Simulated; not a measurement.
Species: H I. Configuration: 2s1 (not the ground configuration). Method: Dirac Kohn-Sham, BP86, spin-unpolarised, spherical densities, point nucleus; computed with a radial shooting solver on a logarithmic mesh with Libxc functionals.

Normalised radial functions P(r) = r R(r) (large component), r in bohr:

| r | 1s1/2 | 2s1/2 | 2p1/2 |
|---|---|---|---|
| 0.1294 | 0.2646 | 0.0804 | 0.0025 |
| 0.1424 | 0.2873 | 0.0873 | 0.0030 |
| 0.1568 | 0.3115 | 0.0946 | 0.0036 |
| 0.1712 | 0.3350 | 0.1017 | 0.0043 |
| 0.1884 | 0.3621 | 0.1098 | 0.0052 |
| 0.2074 | 0.3906 | 0.1183 | 0.0062 |
| 0.2283 | 0.4205 | 0.1272 | 0.0074 |
| 0.2493 | 0.4490 | 0.1356 | 0.0088 |
| 0.2745 | 0.4812 | 0.1451 | 0.0105 |
| 0.3021 | 0.5142 | 0.1546 | 0.0125 |
| 0.3325 | 0.5477 | 0.1642 | 0.0149 |
| 0.3661 | 0.5815 | 0.1737 | 0.0178 |
| 0.3997 | 0.6122 | 0.1821 | 0.0208 |
| 0.44 | 0.6449 | 0.1908 | 0.0247 |
| 0.4843 | 0.6762 | 0.1987 | 0.0292 |
| 0.5331 | 0.7054 | 0.2055 | 0.0344 |
| 0.5869 | 0.7317 | 0.2108 | 0.0405 |
| 0.6408 | 0.7524 | 0.2140 | 0.0469 |
| 0.7054 | 0.7704 | 0.2154 | 0.0548 |
| 0.7765 | 0.7826 | 0.2139 | 0.0639 |
| 0.8547 | 0.7881 | 0.2092 | 0.0741 |
| 0.9409 | 0.7860 | 0.2008 | 0.0856 |
| 1.027 | 0.7766 | 0.1892 | 0.0974 |
| 1.131 | 0.7579 | 0.1722 | 0.1115 |
| 1.245 | 0.7302 | 0.1503 | 0.1271 |
| 1.37 | 0.6942 | 0.1232 | 0.1443 |
| 1.508 | 0.6506 | 0.0911 | 0.1630 |
| 1.647 | 0.6044 | 0.0571 | 0.1815 |
| 1.813 | 0.5474 | 0.0153 | 0.2029 |
| 1.996 | 0.4882 | -0.0312 | 0.2266 |
| 2.197 | 0.4288 | -0.0817 | 0.2526 |
| 2.418 | 0.3708 | -0.1358 | 0.2813 |
| 2.641 | 0.3206 | -0.1881 | 0.3100 |
| 2.907 | 0.2681 | -0.2456 | 0.3414 |
| 3.2 | 0.2189 | -0.3014 | 0.3713 |
| 3.522 | 0.1741 | -0.3532 | 0.3984 |
| 3.877 | 0.1344 | -0.3973 | 0.4200 |
| 4.234 | 0.1025 | -0.4272 | 0.4319 |
| 4.66 | 0.0734 | -0.4464 | 0.4354 |
| 5.13 | 0.0503 | -0.4509 | 0.4287 |
| 5.646 | 0.0328 | -0.4402 | 0.4115 |
| 6.166 | 0.0212 | -0.4176 | 0.3868 |
| 6.787 | 0.0125 | -0.3806 | 0.3513 |
| 7.471 | 0.0069 | -0.3336 | 0.3085 |
| 8.224 | 0.0035 | -0.2801 | 0.2610 |
| 9.052 | 0.0017 | -0.2246 | 0.2119 |
| 9.885 | 0.0008 | -0.1755 | 0.1682 |
| 10.88 | 0.0003 | -0.1276 | 0.1250 |
| 11.98 | 0.0001 | -0.0879 | 0.0885 |
| 13.18 | 0.0000 | -0.0574 | 0.0597 |
| 14.51 | 0.0000 | -0.0355 | 0.0383 |
| 15.85 | 0.0000 | -0.0217 | 0.0244 |
| 17.44 | 0.0000 | -0.0120 | 0.0142 |
| 19.2 | 0.0000 | -0.0062 | 0.0078 |

1s1/2 (empty): eigenvalue -12.467 eV, 0 radial nodes, <r> = 1.34 bohr, 90 % of the charge inside 2.41 bohr. 2s1/2: eigenvalue -2.096 eV, 1 radial node at r = 1.87 bohr, <r> = 5.78 bohr, 90 % of the charge inside 8.69 bohr. 2p1/2 (empty): eigenvalue -1.698 eV, 0 radial nodes, <r> = 5.53 bohr, 90 % of the charge inside 8.57 bohr.

Time and hardware: the run behind this took 0.04 s (wall time) on one thread (processor not recorded).
